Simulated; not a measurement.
Rb V, configuration [Ar] 3d10 4s2 4p3.

Method: Dirac Kohn-Sham, PBE, spin-unpolarised, spherical densities, point nucleus; open shells fill j = l - 1/2 first; computed with a radial shooting solver on a logarithmic mesh with Libxc functionals.

Energy parts (eV):
total: -81005.113
kinetic: 83321.178
electron-nucleus: -193903.346
Hartree: 32277.236
exchange-correlation: -2700.181

Orbitals (lengths in bohr, moments of r in powers of bohr):
| orbital | occ. | eigenvalue (eV) | <r^2> | <r^4> |
|---|---|---|---|---|
| 1s1/2 | 2 | -15081.82 | 0.002187 | 0.00001234 |
| 2s1/2 | 2 | -2060.121 | 0.03722 | 0.002397 |
| 2p1/2 | 2 | -1873.506 | 0.02845 | 0.001631 |
| 2p3/2 | 4 | -1812.703 | 0.02987 | 0.001780 |
| 3s1/2 | 2 | -350.0524 | 0.2987 | 0.1404 |
| 3p1/2 | 2 | -283.1532 | 0.3051 | 0.1555 |
| 3p3/2 | 4 | -273.9976 | 0.3174 | 0.1681 |
| 3d3/2 | 4 | -156.9303 | 0.3312 | 0.2253 |
| 3d5/2 | 6 | -155.3696 | 0.3357 | 0.2314 |
| 4s1/2 | 2 | -78.3627 | 2.092 | 6.510 |
| 4p1/2 | 2 | -61.2182 | 2.561 | 10.01 |
| 4p3/2 | 1 | -60.0405 | 2.643 | 10.64 |

The highest occupied level is 4p3/2 at -60.041 eV. For comparison, the ionisation energy in NIST's Atomic Spectra Database is 68.4 eV (theoretical). In exact Kohn-Sham theory the highest level is minus the ionisation energy, but local and semilocal functionals leave it too shallow, through self-interaction and a potential that decays too fast; potentials with the right tail come closer. The density falls to 0.001 e/bohr^3 at r = 3.03 bohr.

Beside tabulated values, note that spin-unpolarised runs miss the spin-polarisation part of the exchange energy of open shells.

Run time: the calculation behind this took 0.11 s on one thread (processor not recorded).
